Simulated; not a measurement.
Input (BHLYP/def2-TZVPD):

Input:
```yaml
crystal:
  periodic: [false, false, false]
  atoms:
    - {symbol: Os, position_ang: [-0.00000000, -0.00000000, -0.12166920]}
    - {symbol: C, position_ang: [0.00000000, 0.00000000, 1.54114318]}
basis:
  gaussian:
    orbitals: def2-TZVPD
hamiltonian:
  xc: {name: BHLYP}
magnetization: {spin_polarized: true, initial_magnetization: 2}
output: {forces: true}
```

Output:

```
Functional definition: BHLYP
integrals: 0.02 GiB planned
717 factors; their error is unknown
mean field: 0.24 GiB planned
mean field evaluation 1: about -3492.7070 eV, gradient 2.7e1 eV
mean field evaluation 2: about -3484.4238 eV, gradient 5.0e1 eV
mean field evaluation 4: about -3495.7229 eV, gradient 1.3e0 eV
mean field evaluation 8: about -3495.7741 eV, gradient 1.4e-1 eV
mean field evaluation 16: about -3495.8235 eV, gradient 1.2e-3 eV
mean field evaluation 32: about -3495.4443 eV, gradient 6.5e0 eV
mean field -3495.82353929 eV, -128.4691455147 hartree, gradient 1.9e-5 eV, S^2 2.066296; 1 other end points of the search recorded, 0 dependent functions left out
the calculation of the forces begins
reference -3495.82365754 eV, -128.4691498602 hartree; 12, 10 occupied and 68, 70 virtual orbitals, 717 factors
Total energy: -3495.82365754 eV, -128.4691498602 hartree
Atom 0 at    -0.000000    -0.000000    -0.121669 Å, force     0.000000     0.000000     0.891411 eV/Å
Atom 1 at     0.000000     0.000000     1.541143 Å, force    -0.000000    -0.000000    -0.891411 eV/Å
Dipole moment:    -0.000000    -0.000000    -0.652195 e Å
```

The spin state was set by rule; other spins were not relaxed.
